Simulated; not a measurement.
One change: `NB1CC1Br` becomes `BrC1BC1`.

PBE0-D4/def2-TZVP geometries, multiplicity 1. Each molecule was computed in one conformer, which needn't be the lowest.

Scalar relativity is left out up to krypton.

```tsv
property	`NB1CC1Br`
HOMO energy (ωB97M-V/def2-TZVPP) / eV	-9.03
size of the dipole moment (B3LYP/def2-TZVPP) / D	3.27
HOMO energy (B3LYP/def2-TZVPP) / eV	-6.60
HOMO–LUMO gap (PBE/def2-TZVPP) / eV	4.08
LUMO energy (PBE/def2-TZVPP) / eV	-1.49
size of the dipole moment (ωB97M-V/def2-TZVPP) / D	3.28
```

**Question.** Give the same properties after the change, and the shifts. (Best estimate.)

**Answer.** Computed: 
```json
{"property": "HOMO energy (ωB97M-V/def2-TZVPP) / eV", "`BrC1BC1`": "-9.47", "shift": "-0.44"}
{"property": "size of the dipole moment (B3LYP/def2-TZVPP) / D", "`BrC1BC1`": "1.79", "shift": "-1.48"}
{"property": "HOMO energy (B3LYP/def2-TZVPP) / eV", "`BrC1BC1`": "-7.04", "shift": "-0.44"}
{"property": "HOMO–LUMO gap (PBE/def2-TZVPP) / eV", "`BrC1BC1`": "3.11", "shift": "-0.97"}
{"property": "LUMO energy (PBE/def2-TZVPP) / eV", "`BrC1BC1`": "-2.93", "shift": "-1.44"}
{"property": "size of the dipole moment (ωB97M-V/def2-TZVPP) / D", "`BrC1BC1`": "1.82", "shift": "-1.46"}
```

With PBE0 the HOMO falls by 0.45 eV and the LUMO falls by 1.43 eV, so the gap narrows by about 0.98 eV. PBE moves the HOMO by -0.48 eV and ωB97M-V by -0.44 eV. The zero-point energy changes by -53.8 kJ/mol with -6 modes. Dipoles are sizes alone; their direction can turn.

B3LYP here is the variant with VWN-RPA as its local correlation; programs differ in this.

Spin–orbit coupling is left out; it splits and shifts lone-pair levels of the heavy atoms by tenths of an eV.

Positive LUMOs are unbound, so they and the gaps depend on the basis.

Wall-clock times of runs on species here (8 to 10 atoms): PBE0-D4/def2-TZVPP single point (2 runs), 1.8 to 3.2 s each; B97M-V/def2-TZVPP single point (2 runs), 4 to 11 s each; wB97M-V/def2-TZVPP single point (2 runs), 6.5 to 14 s each; PBE0-D4/def2-TZVP relaxation (2 runs), 25 to 47 s each; PBE0-D4/def2-TZVP vibrational analysis (2 runs), 99 s to 2.2 min each. They ran on 2 to 4 threads of Arm Neoverse V2 or Intel Xeon 6975P-C. The hosts were shared with other jobs. The program was a development build.
